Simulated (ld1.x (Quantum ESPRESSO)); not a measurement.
PBE PAW dataset for Sr (Z = 38), scalar-relativistic all-electron reference.

Sr, PAW, made with ld1.x (Quantum ESPRESSO) 7.5 (PBE, scalar-relativistic). Core [Ar] 3d10, reference 4s2 4p6 4d0 5s1.5 5p0.5. Waves: 4s (bound): rcut 1.80, rcutus 2.35 bohr; 5s (bound): rcut 1.80, rcutus 2.35 bohr; 4p (bound): rcut 2.45, rcutus 2.75 bohr; 5p (bound): rcut 2.45, rcutus 2.75 bohr; 4d (bound, empty): rcut 2.05, rcutus 2.70 bohr; 4d channel at 3.55 Ry: rcut 2.05, rcutus 2.70 bohr. Local part: all-electron potential smoothed inside 1.85 bohr (lloc = -2). Core correction: a·sin(br)/r model core inside 2.00 bohr. Augmentation charge: PSQ, radius 1.70 bohr.

All-electron outer shells of the reference configuration (PBE, scalar-relativistic, ld1.x):

```
shell  level (eV)  outermost node (bohr)  outermost maximum (bohr)
   3p     -256.84                   0.19                      0.43
   3d     -128.71                      –                      0.38
   4s      -41.58                   0.59                      1.19
   4p      -23.48                   0.61                      1.33
   5s       -3.87                   1.65                      3.67
   4d       -1.74                   0.65                      2.06
   5p       -1.57                   1.96                      4.83
```

Question: Is a potential produced?

Answer: No. ld1.x (Quantum ESPRESSO) 7.5 stopped with "new_paw_hamiltonian: negative rho": the spherical valence density built from the smooth waves and the augmentation charge turned negative at some radius.

Time and hardware: the calculation behind this lasted 0.2 s of wall time on one thread (processor not recorded).
